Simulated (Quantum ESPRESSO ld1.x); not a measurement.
The run below uses ld1.x (Quantum ESPRESSO 7.5).

```
 &input
    atom='U',
    iswitch=1,
    rel=1,
    lsd=1,
    dft='PZ',
    config='[Rn] 5f3 6d1 7s2',
    verbosity='high',
    prefix='ld1',
    max_out_wfc=37,
    file_charge='ld1.rho',
 /
```

Command: `OMP_NUM_THREADS=1 ld1.x < ld1.in > ld1.out`

Output:

```
     Program LD1 v.7.5 starts

     --------------------------- All-electron run ----------------------------

     scalar relativistic calculation

     atomic number is 92.00
     dft =PZ   lsd =1 sic =0 latt =0  beta=0.20 tr2=1.0E-14
     Exchange-correlation= PZ
                           (   1   1   0   0   0   0   0)
     mesh =2141 r(mesh) =  99.30654 a.u. xmin = -8.00 dx = 0.00800
     1 Ry =  13.60569312 eV, c = 137.03599908

     n l     nl                  e(Ry)          e(Ha)          e(eV)
     1 0     1S 1( 1.00)   -8527.639285802   -4263.819642901-116024.4431862
     2 0     2S 1( 1.00)   -1594.527631573    -797.263815786 -21694.6536313
     2 1     2P 1( 3.00)   -1324.319779786    -662.159889893 -18018.2885205
     3 0     3S 1( 1.00)    -402.559290842    -201.279645421  -5477.0981750
     3 1     3P 1( 3.00)    -327.602611665    -163.801305832  -4457.2606006
     4 0     4S 1( 1.00)    -102.512721660     -51.256360830  -1394.7566321
     4 1     4P 1( 3.00)     -78.036846803     -39.018423402  -1061.7453899
     3 2     3D 1( 5.00)    -262.708627784    -131.354313892  -3574.3329704
     5 0     5S 1( 1.00)     -22.827798628     -11.413899314   -310.5880228
     5 1     5P 1( 3.00)     -15.250346968      -7.625173484   -207.4915409
     4 2     4D 1( 5.00)     -53.470456406     -26.735228203   -727.5026210
     6 0     6S 1( 1.00)      -3.577598115      -1.788799057    -48.6757021
     5 2     5D 1( 5.00)      -7.310099656      -3.655049828    -99.4589726
     4 3     4F 1( 7.00)     -27.413811281     -13.706905641   -372.9839036
     6 1     6P 1( 3.00)      -1.755659414      -0.877829707    -23.8869632
     5 3     5F 1( 3.00)      -0.296852584      -0.148426292     -4.0388852
     6 2     6D 1( 1.00)      -0.203816373      -0.101908186     -2.7730630
     7 0     7S 1( 1.00)      -0.338273637      -0.169136818     -4.6024473
     1 0     1S 2( 1.00)   -8527.639378055   -4263.819689027-116024.4444414
     2 0     2S 2( 1.00)   -1594.525923636    -797.262961818 -21694.6303936
     2 1     2P 2( 3.00)   -1324.318290829    -662.159145415 -18018.2682622
     3 0     3S 2( 1.00)    -402.541010947    -201.270505473  -5476.8494644
     3 1     3P 2( 3.00)    -327.583778050    -163.791889025  -4457.0043562
     4 0     4S 2( 1.00)    -102.498412213     -51.249206107  -1394.5619422
     4 1     4P 2( 3.00)     -78.023638050     -39.011819025  -1061.5656757
     3 2     3D 2( 5.00)    -262.693245579    -131.346622790  -3574.1236848
     5 0     5S 2( 1.00)     -22.763036036     -11.381518018   -309.7068829
     5 1     5P 2( 3.00)     -15.167368669      -7.583684334   -206.3625636
     4 2     4D 2( 5.00)     -53.456036183     -26.728018092   -727.3064239
     6 0     6S 2( 1.00)      -3.459188597      -1.729594298    -47.0646585
     5 2     5D 2( 5.00)      -7.207399460      -3.603699730    -98.0616653
     4 3     4F 2( 7.00)     -27.393782294     -13.696891147   -372.7113954
     6 1     6P 2( 3.00)      -1.652247112      -0.826123556    -22.4799672
     5 3     5F 2( 0.00)      -0.184877215      -0.092438607     -2.5153826
     6 2     6D 2( 0.00)      -0.146381614      -0.073190807     -1.9916233
     7 0     7S 2( 1.00)      -0.299980269      -0.149990134     -4.0814395

     final scf error:  5.0E-15 reached in  26 iterations

     Etot =  -55930.329727 Ry,  -27965.164864 Ha, -760970.902534 eV
     Total magnetization:    4.00 Bohr mag.

     Ekin =   65848.700468 Ry,   32924.350234 Ha,  895917.211117 eV
     Encl = -141685.955246 Ry,  -70842.977623 Ha,-1927735.626911 eV
     Eh   =   20823.100012 Ry,   10411.550006 Ha,  283312.708636 eV
     Exc  =    -916.174962 Ry,    -458.087481 Ha,  -12465.195375 eV

     normalization and overlap integrals

     s(1S/1S) =  1.000000  <r> =   0.0136  <r2> =    0.0003  r(max) =   0.0081
     s(1S/2S) = -0.054185
     s(1S/3S) = -0.023680
     s(1S/4S) = -0.012034
     s(1S/5S) = -0.006047
     s(1S/6S) = -0.002716
     s(1S/7S) = -0.000902
     s(2S/2S) =  1.000000  <r> =   0.0573  <r2> =    0.0039  r(max) =   0.0481
     s(2S/3S) = -0.015602
     s(2S/4S) = -0.007536
     s(2S/5S) = -0.003742
     s(2S/6S) = -0.001676
     s(2S/7S) = -0.000556
     s(2P/2P) =  1.000000  <r> =   0.0534  <r2> =    0.0035  r(max) =   0.0413
     s(2P/3P) = -0.011749
     s(2P/4P) = -0.005410
     s(2P/5P) = -0.002569
     s(2P/6P) = -0.001027
     s(3S/3S) =  1.000000  <r> =   0.1479  <r2> =    0.0250  r(max) =   0.1362
     s(3S/4S) = -0.005599
     s(3S/5S) = -0.002670
     s(3S/6S) = -0.001186
     s(3S/7S) = -0.000393
     s(3P/3P) =  1.000000  <r> =   0.1522  <r2> =    0.0269  r(max) =   0.1395
     s(3P/4P) = -0.004593
     s(3P/5P) = -0.002095
     s(3P/6P) = -0.000831
     s(4S/4S) =  1.000000  <r> =   0.3203  <r2> =    0.1157  r(max) =   0.3055
     s(4S/5S) = -0.001954
     s(4S/6S) = -0.000845
     s(4S/7S) = -0.000279
     s(4P/4P) =  1.000000  <r> =   0.3452  <r2> =    0.1353  r(max) =   0.3257
     s(4P/5P) = -0.001567
     s(4P/6P) = -0.000607
     s(3D/3D) =  1.000000  <r> =   0.1384  <r2> =    0.0224  r(max) =   0.1142
     s(3D/4D) = -0.003378
     s(3D/5D) = -0.001360
     s(3D/6D) = -0.000341
     s(5S/5S) =  1.000000  <r> =   0.6668  <r2> =    0.4969  r(max) =   0.6327
     s(5S/6S) = -0.000559
     s(5S/7S) = -0.000182
     s(5P/5P) =  1.000000  <r> =   0.7517  <r2> =    0.6341  r(max) =   0.7020
     s(5P/6P) = -0.000393
     s(4D/4D) =  1.000000  <r> =   0.3582  <r2> =    0.1476  r(max) =   0.3283
     s(4D/5D) = -0.001135
     s(4D/6D) = -0.000279
     s(6S/6S) =  1.000000  <r> =   1.4678  <r2> =    2.4067  r(max) =   1.3421
     s(6S/7S) = -0.000101
     s(5D/5D) =  1.000000  <r> =   0.8843  <r2> =    0.8880  r(max) =   0.7979
     s(5D/6D) = -0.000174
     s(4F/4F) =  1.000000  <r> =   0.3547  <r2> =    0.1473  r(max) =   0.2843
     s(4F/5F) = -0.000532
     s(6P/6P) =  1.000000  <r> =   1.8165  <r2> =    3.7169  r(max) =   1.6132
     s(5F/5F) =  1.000000  <r> =   1.4876  <r2> =    2.7953  r(max) =   1.0642
     s(6D/6D) =  1.000000  <r> =   3.1892  <r2> =   12.1366  r(max) =   2.4066
     s(7S/7S) =  1.000000  <r> =   3.9767  <r2> =   17.8571  r(max) =   3.4220
     s(1S/1S) =  1.000000  <r> =   0.0136  <r2> =    0.0003  r(max) =   0.0081
     s(1S/2S) = -0.054186
     s(1S/3S) = -0.023680
     s(1S/4S) = -0.012033
     s(1S/5S) = -0.006056
     s(1S/6S) = -0.002707
     s(1S/7S) = -0.000856
     s(2S/2S) =  1.000000  <r> =   0.0573  <r2> =    0.0039  r(max) =   0.0481
     s(2S/3S) = -0.015602
     s(2S/4S) = -0.007536
     s(2S/5S) = -0.003748
     s(2S/6S) = -0.001670
     s(2S/7S) = -0.000528
     s(2P/2P) =  1.000000  <r> =   0.0534  <r2> =    0.0035  r(max) =   0.0413
     s(2P/3P) = -0.011750
     s(2P/4P) = -0.005410
     s(2P/5P) = -0.002574
     s(2P/6P) = -0.001018
     s(3S/3S) =  1.000000  <r> =   0.1479  <r2> =    0.0250  r(max) =   0.1362
     s(3S/4S) = -0.005599
     s(3S/5S) = -0.002674
     s(3S/6S) = -0.001182
     s(3S/7S) = -0.000373
     s(3P/3P) =  1.000000  <r> =   0.1522  <r2> =    0.0269  r(max) =   0.1395
     s(3P/4P) = -0.004593
     s(3P/5P) = -0.002099
     s(3P/6P) = -0.000824
     s(4S/4S) =  1.000000  <r> =   0.3203  <r2> =    0.1157  r(max) =   0.3055
     s(4S/5S) = -0.001956
     s(4S/6S) = -0.000842
     s(4S/7S) = -0.000265
     s(4P/4P) =  1.000000  <r> =   0.3452  <r2> =    0.1353  r(max) =   0.3257
     s(4P/5P) = -0.001570
     s(4P/6P) = -0.000601
     s(3D/3D) =  1.000000  <r> =   0.1384  <r2> =    0.0224  r(max) =   0.1142
     s(3D/4D) = -0.003378
     s(3D/5D) = -0.001364
     s(3D/6D) = -0.000316
     s(5S/5S) =  1.000000  <r> =   0.6661  <r2> =    0.4959  r(max) =   0.6327
     s(5S/6S) = -0.000558
     s(5S/7S) = -0.000173
     s(5P/5P) =  1.000000  <r> =   0.7506  <r2> =    0.6323  r(max) =   0.7020
     s(5P/6P) = -0.000391
     s(4D/4D) =  1.000000  <r> =   0.3582  <r2> =    0.1476  r(max) =   0.3283
     s(4D/5D) = -0.001139
     s(4D/6D) = -0.000259
     s(6S/6S) =  1.000000  <r> =   1.4712  <r2> =    2.4188  r(max) =   1.3421
     s(6S/7S) = -0.000096
     s(5D/5D) =  1.000000  <r> =   0.8826  <r2> =    0.8849  r(max) =   0.7979
     s(5D/6D) = -0.000162
     s(4F/4F) =  1.000000  <r> =   0.3546  <r2> =    0.1473  r(max) =   0.2843
     s(4F/5F) = -0.000527
     s(6P/6P) =  1.000000  <r> =   1.8285  <r2> =    3.7702  r(max) =   1.6132
     s(5F/5F) =  1.000000  <r> =   1.5267  <r2> =    3.0122  r(max) =   1.0642
     s(6D/6D) =  1.000000  <r> =   3.4262  <r2> =   14.2397  r(max) =   2.4650
     s(7S/7S) =  1.000000  <r> =   4.1204  <r2> =   19.2209  r(max) =   3.5051

     ------------------------ End of All-electron run ------------------------
```

Run on one thread of a shared host, so times are rough (Intel(R) Xeon(R) Processor @ 2.60GHz): 0.9 s of CPU time, 0.93 s wall, 26 iterations on 2141 mesh points.
